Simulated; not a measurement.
Reactions of `CN[SiH2]S`.

Gas-phase electronic energies from the program, PBE0-D4/def2-TZVP geometries. CCSD(T)/CBS adds triple-zeta CCSD(T) − MP2 to the extrapolated MP2 energy (def2 sets, frozen cores). This one scheme is used for every species, atoms too. For atomizations the MP2-based limit and the directly extrapolated one differ by several kJ/mol either way, and by 10 to 25 for some Ge, Se and Sn compounds, so smaller differences from it don't rank the levels. Functionals use def2-TZVPP. B3LYP here is the variant with VWN-RPA as its local correlation; programs differ in this. Open shells (•) are unrestricted, without spin–orbit coupling. Spin–orbit coupling would lower the free atoms: a little for C, S, Si. For Se outer-core shells are correlated without core-valence functions, so the limit isn't a true one: a few kJ/mol of doubt a bond, and 10 to 20 or more in all where bonds break to atoms. Scalar relativity is left out up to krypton. One conformer a species, not always the lowest.

```json
{"reaction": "`CN[SiH2]S` + `FC([SiH3])CCl` → `CN[SiH2]CCl` + `FC([SiH3])S`", "CCSD(T)/CBS(def2) (eV)": "0.78"}
{"reaction": "`CN[SiH2]S` → `C[SiH](N)S`", "CCSD(T)/CBS(def2) (eV)": "-0.94"}
{"reaction": "`CN[SiH2]S` → C• + 7 H• + N• + S• + Si•", "CCSD(T)/CBS(def2) (eV)": "38.56"}
{"reaction": "`CN[SiH2]S` + `C=N` → `C=N[SiH2]NC` + H₂S", "CCSD(T)/CBS(def2) (eV)": "0.17"}
{"reaction": "`CN[SiH2]S` + H₂O → `O[SiH2]S` + CH₃NH₂", "CCSD(T)/CBS(def2) (eV)": "?"}
{"reaction": "`CN[SiH2]S` + `NCC(=O)[SeH]` → `CN[SiH2]CN` + `O=C(S)[SeH]`", "CCSD(T)/CBS(def2) (eV)": "0.99"}
{"reaction": "`CN[SiH2]S` + `C=O` → `CN[SiH2]C=O` + H₂S", "CCSD(T)/CBS(def2) (eV)": "0.80"}
{"reaction": "`CN[SiH2]S` + NH₃ → `CN[SiH2]N` + H₂S", "CCSD(T)/CBS(def2) (eV)": "?"}
```

Task: Fill in the missing values. (Best estimate.)

Result: the program gave: `CN[SiH2]S` + H₂O → `O[SiH2]S` + CH₃NH₂: -0.43 eV; `CN[SiH2]S` + NH₃ → `CN[SiH2]N` + H₂S: +0.05 eV.

Largest T1 diagnostic: 0.015, for `C=O`.

Wall times of runs on species here (3 to 15 atoms): PBE0-D4/def2-TZVPP single point (18 runs), 0.2 to 4.8 s each; PBE0-D4/def2-TZVP vibrational analysis (11 runs), 0.8 s to 2.3 min each; PBE0-D4/def2-TZVP relaxation (18 runs), 0.6 to 57 s each; CCSD(T)/def2-TZVPP single point (18 runs), 0.3 s to 20 min each. They ran on 2 to 4 threads of various AMD EPYC, Arm Neoverse and Intel Xeon processors (where recorded). Some hosts were shared, so the times are rough. The program was a development build.
